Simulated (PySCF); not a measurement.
Cl2Zn (SMILES [Cl][Zn][Cl]), singlet, geometry from GFN2-xTB (such geometries of metal compounds can be far from the true shape); SVWN5/3-21G (PySCF).

This input is right and runs as meant.

PySCF was given this input:
```python
from pyscf import gto, scf, dft

mol = gto.Mole()
mol.atom = '''
    Zn    0.10825094    0.38059368    0.21210131
    Cl    1.30904056   -0.00597581   -1.49586408
    Cl   -1.50007163   -0.66566009    1.12156766
'''
mol.basis = '3-21g'
mol.verbose = 4
mol.build()

mf = dft.RKS(mol)
mf.xc = 'lda,vwn'
mf.kernel()
```

It converges to -2680.73912 Eh.

Edit:
```diff
-    Cl   -1.50007163   -0.66566009    1.12156766
+Cl   -1,50007163   -0.66566009    1.12156766
 '''
```

Q: What happens when this is run?

A: A coordinate of atom 3 has a decimal comma. The run doesn't converge: `SCF not converged.`.

Edit:
```diff
 mol.atom = '''
-    Zn    0.10825094    0.38059368    0.21210131
-    Cl    1.30904056   -0.00597581   -1.49586408
-    Cl   -1.50007163   -0.66566009    1.12156766
+Zn    0.20456463    0.71921782    0.40081339
+Cl    2.47372814   -0.01129264   -2.82677343
+Cl   -2.83472455   -1.25791526    2.11945571
 '''
```

Q: Predict the outcome of the edited job.

A: Coordinates in bohr were typed where the program reads ångström. The run doesn't converge: `SCF not converged.`.

Edit:
```diff
 mol.basis = '3-21g'
+mol.spin = 1
 mol.build()
```

Q: Predict the outcome of the edited job.

A: spin was given the multiplicity 2S+1, but PySCF reads 2S. The program stops before any SCF cycle: `RuntimeError: Electron number 64 and spin 1 are not consistent`.
